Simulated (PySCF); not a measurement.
Isomers of C7H10, mass 94.078 u with the commonest isotopes. Method: PBE0/def2-SVPD in PySCF (dipole) on a GFN2-xTB geometry, gas phase. One conformer each, none proved a minimum here; rigid rotors.

**Question.** Order these by dipole moment, largest first.
A. `[CH2:1]=[CH:2][C@@H:3]([CH3:4])[C:5]1=[CH:6][CH2:7]1` with C1–C2–C3–C4 122°, C2–C3–C5–C6 -117°
B. `[CH:1]#[C:2][C@@H:3]([CH3:4])[C:5](=[CH2:6])[CH3:7]` with C2–C3–C5–C6 -37°
C. `C[C@@H]1[C@H]2C[C@@H]3[C@H]2[C@H]13`
D. `[CH2:1]=[C:2]=[C:3]([CH3:4])[CH:5]1[CH2:6][CH2:7]1` with C2–C3–C5–C6 -37°

**Answer.** B (0.94 D), A (0.79 D), D (0.63 D), C (0.18 D).

**Question.** Order these by rotational constant C, smallest first.
A. `[CH:1]#[C:2][C@@H:3]([CH3:4])[C:5](=[CH2:6])[CH3:7]` with C2–C3–C5–C6 -37°
B. `[CH2:1]=[CH:2][C@@H:3]([CH3:4])[C:5]1=[CH:6][CH2:7]1` with C1–C2–C3–C4 122°, C2–C3–C5–C6 -117°
C. `[CH2:1]=[C:2]=[C:3]([CH3:4])[CH:5]1[CH2:6][CH2:7]1` with C2–C3–C5–C6 -37°
D. `[C@@H]12[C@H]3[C@@H]1C[C@@H]2[C@H]3C`

**Answer.** B (1451 MHz), C (1566 MHz), A (1623 MHz), D (2362 MHz).

**Question.** Order these by radius of gyration √(Σ m r²/M), largest first.
A. `[CH2:1]=[CH:2][C@@H:3]([CH3:4])[C:5]1=[CH:6][CH2:7]1` with C1–C2–C3–C4 122°, C2–C3–C5–C6 -117°
B. `[CH:1]#[C:2][C@@H:3]([CH3:4])[C:5](=[CH2:6])[CH3:7]` with C2–C3–C5–C6 -37°
C. `C[C@@H]1[C@H]2C[C@@H]3[C@H]2[C@H]13`

**Answer.** A (1.967 Å), B (1.925 Å), C (1.615 Å).

| SMILES | point group | Ia (u·Å²) | Ib (u·Å²) | Ic (u·Å²) | κ | μa (D) | μb (D) | μc (D) |
| --- | --- | --- | --- | --- | --- | --- | --- | --- |
| C=C[C@@H](C)C1=CC1 | C1 | 127.05 | 252.56 | 348.22 | -0.56 | 0.40 | 0.68 | 0.01 |
| C[C@@H]1[C@H]2C[C@@H]3[C@H]2[C@H]13 | C1 | 87.65 | 189.44 | 213.94 | -0.82 | 0.04 | 0.09 | 0.15 |
| C#C[C@@H](C)C(=C)C | C1 | 129.09 | 256.67 | 311.43 | -0.70 | 0.70 | 0.60 | 0.17 |
| C=C=C(C)C1CC1 | – | 146.59 | 222.11 | 322.65 | -0.25 | 0.41 | 0.48 | 0.00 |

Timing: 4 timed runs behind this (TDDFT PBE0/def2-SVPD; inputs of 17 atoms) took 34 s to 1.9 min of wall time each, on one thread of Arm Neoverse V1 (where recorded). Some hosts were shared with other jobs.
